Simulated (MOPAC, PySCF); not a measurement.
CH4S3, SMILES `S(SS)C` (C–S–S–S torsion 83°, S–S–S–H torsion -91°), neutral singlet in the gas phase. 

Cartesian coordinates (Å):
SMILES: CSSS
```xyz
8

C     -1.3096    -0.1117    -0.3252
S     -0.3764     1.3897    -0.7486
S      1.3310     1.1912     0.3692
S      2.6344    -0.0453    -0.6842
H     -2.2703    -0.0313    -0.8353
H     -1.4698    -0.1747     0.7490
H     -0.7864    -0.9954    -0.6869
H      2.2472    -1.2226    -0.1554
```
Charge 0, multiplicity 1.

All levels are single points at this geometry (B3LYP-D3(BJ)/def2-TZVP); Pople sets use spherical d functions. Orbital energies aren't observables, and empty levels follow the basis.

PM6 in MOPAC gives dipole (D) = 2.56.

Estimate the dipole (D) from each of these levels: ωB97X-D3(BJ)/def2-TZVP in PySCF; B3LYP/3-21G in PySCF; HF/3-21G in PySCF; HF/6-31G* in PySCF; PM3 in MOPAC.


```
level                            dipole (D)
-------------------------------  ----------
ωB97X-D3(BJ)/def2-TZVP in PySCF        2.54
B3LYP/3-21G in PySCF                   3.33
HF/3-21G in PySCF                      3.57
HF/6-31G* in PySCF                     2.93
PM3 in MOPAC                           3.34
```
